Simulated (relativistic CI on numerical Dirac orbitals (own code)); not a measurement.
A reference radial Dirac CI calculation of At+ gave the lowest total energy -22861.75081 Ha in 38 SCF steps, from this input:

```
atom At  Z=85  charge=1  electrons=84
nucleus A=210  rms_radius_fm=5.5391
hamiltonian dirac-coulomb  breit=on  qed=on  c_scale=1
orbitals kli  potential=per-configuration
slater_scale 1
correlation none
mixing on
grid step=0.0125 r_max=129.7
scf mixing=0.4 start=green max_iterations=150 tolerance=2e-08 node_fill=0.05
configurations
  [Xe] 4f14 5d10 6s2 6p4
  [Xe] 4f14 5d10 6s2 6p3 6d
  [Xe] 4f14 5d10 6s 6p5
end
```

One setting was then changed (and the iteration limit cut to 51), and the output read:

```
error: configuration [Xe] 4f14 5d10 6s2 6p4 has 84 electrons, the ion has 85
end: refused
```

Question: Which setting was changed?
A. speed of light
B. node fill of the KLI weights
C. charge
D. Slater scale

Answer: C. The charge 0. This setting is bad on purpose; its numbers may not be properties of the ion.
